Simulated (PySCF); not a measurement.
## Level sweep

C4H11As.
Bonds: C1–C2, C2–C3, C3–As4, As4–C5. Hydrogens: H6, H7, H8 on C1; H9, H10 on C2; H11, H12 on C3; H13 on As4; H14, H15, H16 on C5.

PySCF, dipoles from the SCF density, polarisabilities from static response with core orbitals frozen. Geometry: PBE0-D3(BJ)/def2-SVP, one conformer, isolated molecule. Relativistic effects, spin–orbit coupling among them, are left out although an element past zinc is present.

The anisotropy is √(½[(α1 − α2)² + (α2 − α3)² + (α3 − α1)²]).

| level | μ (D) | α (Å³) | anisotropy (Å³) |
| --- | --- | --- | --- |
| LDA/def2-SVPD | 1.134 | 13.00 | 4.06 |
| PBE/def2-SVPD | 1.087 | 12.81 | 3.99 |
| B3LYP/def2-SVPD | 1.053 | 12.53 | 3.79 |
| PBE0/def2-SVPD | 1.132 | 12.42 | 3.77 |
| BHandHLYP/def2-SVPD | 1.094 | 12.17 | 3.62 |
| CAM-B3LYP/def2-SVPD | 1.076 | 12.34 | 3.65 |
| wB97X-D/def2-SVPD | 1.139 | 12.36 | 3.60 |
| LC-wPBE/def2-SVPD | 1.157 | 12.01 | 3.48 |
| HF/def2-SVPD | 1.216 | 11.87 | 3.40 |
| PBE0/6-31G* | 1.344 | 10.39 | 3.30 |
| PBE0/def2-SVP | 1.104 | 10.79 | 3.54 |
| PBE0/def2-TZVP | 1.107 | 12.07 | 3.90 |

The dipole runs from 1.05 D (B3LYP/def2-SVPD) to 1.34 D (PBE0/6-31G*). No reference polarisability is at hand; against PBE0 in the largest diffuse basis at hand (def2-SVPD) the other PBE0 rows deviate by 6-31G* -16%, def2-SVP -13%, def2-TZVP -3%. In one basis (def2-SVPD) the functionals order the polarisability from HF (lowest) to LDA (highest), a spread of 10%. With PBE0 the polarisability is 11.08 Å³ without diffuse functions (mean of 6-31G*, def2-SVP and def2-TZVP) and 12.42 Å³ with them (def2-SVPD).

Run times: 12 timed runs behind this (inputs of 16 atoms) needed 15 to 88 s of wall time each (median 58 s), on one thread of Arm Neoverse V1. For example: TDDFT PBE0/6-31G*, 15 s; TDDFT PBE0/def2-SVP, 21 s; TDDFT LDA/def2-SVPD, 49 s; TDDFT BHandHLYP/def2-SVPD, 60 s; TDDFT PBE/def2-SVPD, 69 s; TDDFT LC-wPBE/def2-SVPD, 88 s. The times give a sense of scale, and aren't a controlled comparison. The hosts were shared with other jobs, which can slow a run.
